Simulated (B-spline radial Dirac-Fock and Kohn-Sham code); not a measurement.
Level of theory: configuration-average Dirac-Fock orbitals; a radial finite-basis atomic code.

Question: This computed X-ray form factor belongs to an atom or ion in its tabulated ground configuration. Which?

```csv
sin θ/λ (Å⁻¹),f₀
0.05,90.165
0.4,61.402
0.45,58.276
0.8,41.870
1,35.457
1.1,32.792
1.8,19.879
2,17.709
4,8.819
```

Answer: U, with 92 electrons in [Rn] 5f3 6d1 7s2. f₀ tends to the number of electrons as s goes to zero, which the first rows give only roughly, and the rate of fall reflects the nuclear charge, 92.

Question: This computed X-ray form factor belongs to an atom or ion in its tabulated ground configuration. Which?

```tsv
sin θ/λ (Å⁻¹)	f₀
0.19	29.892
0.37	29.594
0.44	29.429
0.73	28.474
1.02	27.143
1.42	24.876
1.67	23.312
2.33	19.115
2.76	16.582
```

Answer: Bh⁷⁷⁺, with 30 electrons in [Ar] 3d10 4s2. f₀ tends to the number of electrons as s goes to zero, which the first rows give only roughly, and the rate of fall reflects the nuclear charge, 107.
